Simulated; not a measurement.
Results of a calculation; reference values are marked as such.
Species: the silicon ion Si3+. Configuration: [Ne] 3s1.

Level of theory: non-relativistic Kohn-Sham, TPSS, spin-polarised, spherical densities, point nucleus; open shells are filled with parallel spins first; meta-GGA in the generalised Kohn-Sham scheme (a radial shooting solver on a logarithmic mesh with Libxc functionals).

Energy parts (hartree):
total: -287.27133
kinetic: 286.90620
electron-nucleus: -669.99396
Hartree: 115.76244
exchange-correlation: -19.94600

Orbitals (lengths in bohr, moments of r in powers of bohr; <r^-3> diverges for s and p1/2; r(max) is where P^2 peaks):
orbital  occ.  eigenvalue (hartree)  <r^-3>   r(max)    <r^2>
1s up       1             -67.10203       -  0.07299  0.01673
1s down     1             -67.09518       -  0.07299  0.01673
2s up       1              -6.49655       -   0.4540   0.3832
2s down     1              -6.48486       -   0.4541   0.3822
2p up       3              -4.87331   48.14   0.3865   0.3600
2p down     3              -4.86215   48.22   0.3865   0.3581
3s up       1              -1.48023       -    1.640    3.885
3p up       0              -1.15743   4.769    1.805    4.808
3d up       0              -0.74393  0.2465    2.068    7.010

The highest occupied level is 3s up at -40.279 eV. The density falls to 0.001 e/bohr^3 at r = 3.02 bohr. The spin density at the nucleus is 6.690 e/bohr^3 (1s 0.151, 2s -0.023, 3s 6.562), a Fermi contact field of 351 T. Summed over all electrons, <r^2> = 6.838 bohr^2, which gives a Langevin (diamagnetic) susceptibility term of -5.42 x 10^-6 cm^3/mol. For comparison, the ionisation energy in NIST's Atomic Spectra Database is 45.142 eV (measured). In exact Kohn-Sham theory the highest level is minus the ionisation energy, but local and semilocal functionals leave it too shallow, through self-interaction and a potential that decays too fast; potentials with the right tail come closer.

The run behind this took 0.18 s on one thread (processor not recorded).
